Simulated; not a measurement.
Ionisation ladder of promethium, from Pm to Pm10+. Each ion is in the ground configuration listed by NIST, and IE = E(next ion) - E(this ion). All-electron calculation, Dirac Kohn-Sham, PBE, spin-unpolarised, spherical densities, point nucleus; open shells fill j = l - 1/2 first. Program: a radial shooting solver on a logarithmic mesh with Libxc functionals.

| species | configuration | E (hartree) | IE, Delta-SCF (eV) | -e(HOMO) (eV) | HOMO | <r> HOMO (bohr) | IE, NIST (eV) | kind | error (eV) |
|---|---|---|---|---|---|---|---|---|---|
| Pm | [Xe] 4f5 6s2 | -10027.1750 | 5.868 | 2.243 | 4f5/2 | 1.06 | 5.582 | exp. | +0.286 |
| Pm+ | [Xe] 4f5 6s1 | -10026.9594 | 10.930 | 8.243 | 4f5/2 | 1.05 | 10.94 | semi-emp. | -0.008 |
| Pm2+ | [Xe] 4f5 | -10026.5577 | 23.277 | 15.281 | 4f5/2 | 1.03 | 22.4 | semi-emp. | +0.837 |
| Pm3+ | [Xe] 4f4 | -10025.7023 | 41.227 | 31.798 | 4f5/2 | 0.934 | 41.2 | semi-emp. | +0.057 |
| Pm4+ | [Xe] 4f3 | -10024.1873 | 69.317 | 51.059 | 4f5/2 | 0.869 | - |  | - |
| Pm5+ | [Kr] 4d10 4f3 5s2 5p5 | -10021.6399 | 83.319 | 66.625 | 4f5/2 | 0.853 | 85 | theory | -1.681 |
| Pm6+ | [Kr] 4d10 4f3 5s2 5p4 | -10018.5780 | 97.772 | 82.896 | 4f5/2 | 0.838 | 101 | theory | -3.228 |
| Pm7+ | [Kr] 4d10 4f3 5s2 5p3 | -10014.9850 | 112.63 | 99.827 | 4f5/2 | 0.823 | 116 | theory | -3.4 |
| Pm8+ | [Kr] 4d10 4f3 5s2 5p2 | -10010.8459 | 133.21 | 117.38 | 4f5/2 | 0.810 | 138 | theory | -4.8 |
| Pm9+ | [Kr] 4d10 4f3 5s2 5p1 | -10005.9506 | 149.34 | 135.97 | 4f5/2 | 0.796 | 155 | theory | -5.7 |
| Pm10+ | [Kr] 4d10 4f3 5s2 | -10000.4626 | 168.54 | 155.14 | 4f5/2 | 0.783 | 174 | theory | -5.5 |

Reference values: NIST Atomic Spectra Database (exp. = measured, semi-emp. = semi-empirical, theory = theoretical value adopted there). Errors are taken from the NIST values before rounding. The ionisation energy per charge of the ion left behind rises most, in proportion, at Pm2+ ([Xe] 4f5), from 5.465 to 7.759 eV. Against the entries that are not theoretical the mean signed error is +2.2 % and the largest +5.1 %. Spin polarisation and multiplet splitting are left out, so open shells lie too high by an amount that depends on their filling.

Beside tabulated values, note that spin-unpolarised runs miss the spin-polarisation part of the exchange energy of open shells. No tabulated value is given for the 4+ ions of Nd, Pm and Eu to Yb, where it belongs to another shell than the one emptied here.

Timing: 12 timed runs behind this took 0.13 to 2.8 s of wall time each (median 0.14 s), on one thread (processor not recorded).
